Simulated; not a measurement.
Dispersion coefficients C6 (hartree bohr^6) between ground-configuration atoms and ions, from the Casimir-Polder integral (3/pi) of alpha_A(iw) alpha_B(iw). Calculated with a radial shooting solver on a logarithmic mesh with Libxc functionals: scalar-relativistic Kohn-Sham, LDA (Slater exchange, Perdew-Wang correlation), spin-polarised, spherical densities, finite nucleus; open shells are filled with parallel spins first (spin-orbit coupling, left out, can overturn this in heavy ions); Fermi nuclear charge, rms radius of each element as measured or else 0.836 A^(1/3) + 0.57 fm. Response by self-consistent Sternheimer equations with the Hartree and adiabatic LDA kernel, the relativistic mass of each level held fixed and spin-orbit coupling left out. For heavy and open-shell atoms this level of theory can miss by tens of per cent.

C6       Rf    Rf+   Rf2+   Rf3+   Rf4+   Rf5+   Rf6+
Rf     1222
Rf+   732.7  459.1
Rf2+  509.4  326.4  235.3
Rf3+  308.2  202.4  148.4  96.13
Rf4+  129.9  91.60  70.45  48.88  29.06
Rf5+  110.7  78.58  60.71  42.45  25.65  22.68
Rf6+  96.18  68.60  53.20  37.42  22.89  20.28  18.16

Static polarisabilities (bohr^3): Rf ([Rn] 5f14 6d2 7s2) 101.2, Rf+ ([Rn] 5f14 6d1 7s2) 43.95, Rf2+ ([Rn] 5f14 7s2) 27.25, Rf3+ ([Rn] 5f14 7s1) 14.99, Rf4+ ([Rn] 5f14) 4.530, Rf5+ ([Rn] 5f13) 3.761, Rf6+ ([Rn] 5f12) 3.206. The combination rule 2 Ca Cb / ((alpha_b/alpha_a) Ca + (alpha_a/alpha_b) Cb) gives 54.23 for Rf5+-Rf2+, against 60.71 from the integral.

Timing: 7 timed runs behind this needed 1.5 to 2 s of wall time each (median 1.8 s), on one thread (processor not recorded).
